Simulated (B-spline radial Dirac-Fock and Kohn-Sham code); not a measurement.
## Core and valence levels of Hs⁺

System: Hs⁺, [Rn] 5f14 6d5 7s2 (predicted ground configuration); nuclear rms radius 5.9666 fm (A = 269).

Input of the calculation (task.json; shells as n, l, electrons):

```json
{"items": [{
  "Z": 108,
  "q": 1,
  "cfg": [[1, 0, 2], [2, 0, 2], [2, 1, 6], [3, 0, 2], [3, 1, 6], [3, 2, 10], [4, 0, 2], [4, 1, 6], [4, 2, 10], [4, 3, 14], [5, 0, 2], [5, 1, 6], [5, 2, 10], [5, 3, 14], [6, 0, 2], [6, 1, 6], [6, 2, 5], [7, 0, 2]],
  "A": 269,
  "rrms": 5.9666,
  "do": ["binding"]
}]}
```

Launch: `python xray_run.py task.json out`

Level of theory: multi-electron Dirac-Fock with separately optimised hole states, Breit and Lamb-shift corrections added in first order; a radial finite-basis atomic code. Correlation and solid-state effects are left out. Energies are counted from the vacuum level.

All terms are in eV, carry their sign (relaxation lowers the binding energy) and add up to the binding energy; ⟨r⟩ is the mean radius of the orbital in the initial state.

```
subshell  −ε (Koopmans)  relaxation    Breit      QED  binding energy  ⟨r⟩ (bohr)
       K       174492.1     -126.04  -857.77  -460.71        173047.6       0.011
      L1        35060.0      -75.62  -117.22   -85.51         34781.7       0.043
      L2        34017.8      -83.18  -195.44   -15.21         33724.0       0.034
      L3        25179.4      -72.47   -87.85   -12.62         25006.5       0.047
      M1         9402.1      -44.79   -24.96   -19.56          9312.8       0.114
      M2         8913.9      -47.00   -41.62    -4.03          8821.3       0.106
      M3         6779.1      -41.13   -17.51    -3.69          6716.8       0.128
      M4         6032.2      -45.60   -16.98     1.14          5970.7       0.110
      M5         5653.0      -43.87   -11.31     0.30          5598.1       0.116
      N1         2685.1      -23.50    -6.34    -5.48          2649.8       0.245
      N2         2450.9      -23.94   -10.68    -0.99          2415.3       0.241
      N3         1846.0      -20.82    -3.77    -0.96          1820.4       0.281
      N4         1482.7      -21.49    -3.24     0.36          1458.4       0.273
      N5         1380.8      -20.67    -1.78     0.14          1358.5       0.285
      N6          903.7      -22.22    -0.52     0.40           881.3       0.265
      N7          874.5      -21.78     0.15     0.29           853.2       0.270
      O1          693.9      -11.27    -1.60    -1.53           679.5       0.491
      O2          590.4      -11.03    -2.67    -0.23           576.5       0.502
      O3          424.5       -9.16    -0.74    -0.22           414.4       0.583
      O4          272.1       -8.48    -0.49     0.12           263.2       0.625
      O5          247.5       -7.99    -0.15     0.07           239.4       0.651
      O6          68.23       -6.36     0.14     0.10           62.11       0.789
      O7          63.51       -6.12     0.25     0.08           57.71       0.809
      P1          131.1       -3.70    -0.31    -0.34           126.7       1.038
      P2          93.78       -3.36    -0.48    -0.03           89.91       1.120
      P3          60.61       -2.25    -0.07    -0.02           58.27       1.364
    P4,5          18.89       -1.10     0.01     0.02           17.82       1.987
      Q1          18.02       -0.41    -0.03    -0.04           17.54       2.676
```

For the deepest level, K (1s), the Breit terms make up -0.496 % of the binding energy, QED -0.266 % and orbital relaxation -0.073 %.

Spin-orbit splittings: 2p 8717.5 eV, 3p 2104.5 eV, 3d 372.6 eV, 4p 594.9 eV, 4d 99.90 eV, 4f 28.17 eV, 5p 162.1 eV, 5d 23.82 eV.

Going to the tabulated ground configuration of the next ion removes an electron from Q1 (7s), computed at 17.54 eV. NIST lists 18.2 ± 0.5 eV as the ionisation energy of this species (semi-empirical), +0.66 eV from the computed value. Where a p, d or f shell is open in either ion the computed value averages over both j values and all terms, while the table refers to the lowest levels; that difference holds spin-orbit splitting (largest in heavy or highly charged ions), term energies where several electrons share open shells, and correlation, and it can reach 10 % or more.
